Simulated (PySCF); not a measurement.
Steps of a relaxation of Ra(SH)2

Ra(SH)2 (singlet). PySCF 2.14.0, RKS BP86, Ra CRENBL with ECP78, S def2-SVP, H def2-SVP; non-relativistic Hamiltonian with scalar-relativistic core potentials where named; density fitting; no spin-orbit coupling. Origin of the start: displaced along the imaginary mode. Columns: position (Å) and force (eV/Å). Energies are counted from the last step; some of the 43 steps are shown. Forces carry noise of the integration grid, about 0.01 to 0.03 eV/Å.

Run from Python with OMP_NUM_THREADS=2. Where DIIS fails, smearing, a level shift and second-order steps follow.
It took 3 min on 2 threads of Intel(R) Xeon(R) Platinum 8259CL CPU @ 2.50GHz (Skylake/Cascade Lake), with other jobs on the host, from the converged density of the start.

```xyz
5
step 0  E = 0.438 eV
Ra   -0.0011    0.0000    0.0000    -0.02    0.00    0.00
S    -0.0041   -0.0155    3.0340     0.09    0.50    0.14
H     0.2500    1.3050    3.3749    -0.08   -0.51   -0.14
S    -0.0041    0.0155   -3.0340     0.09   -0.50   -0.14
H     0.2500   -1.3050   -3.3749    -0.08    0.51    0.14
```

```xyz
5
step 14  E = 0.148 eV
Ra   -1.3717    0.0000    0.0000     0.08    0.00    0.00
S    -0.0876    0.1593    2.6444     0.07    0.10    0.09
H     1.0188    0.9396    2.8342    -0.11   -0.13   -0.12
S    -0.0876   -0.1593   -2.6444     0.07   -0.10   -0.09
H     1.0188   -0.9396   -2.8342    -0.11    0.13    0.12
```

```xyz
5
step 28  E = 0.041 eV
Ra   -1.7262    0.0000    0.0000    -0.06    0.00    0.00
S     0.0165    0.0902    2.3679     0.01    0.03    0.02
H     1.0919    0.5532    1.6652     0.02   -0.02    0.02
S     0.0165   -0.0902   -2.3679     0.01   -0.03   -0.02
H     1.0919   -0.5532   -1.6652     0.02    0.02   -0.02
```

Task: Where does the relaxation end?

Result: It converges at step 42 in C2, nearly C2v:
```xyz
5
step 42  E = 0
Ra   -1.7169    0.0000    0.0000
S    -0.0657    0.3876    2.4088
H     1.1695    0.2130    1.8562
S    -0.0657   -0.3876   -2.4088
H     1.1695   -0.2130   -1.8562
```

Task: How did the contacts change?

Result: 
```
    contact  start (Å)  end (Å)
Ra1–S2 (SH)      3.034    2.946
Ra1–S4 (SH)      3.034    2.946
```
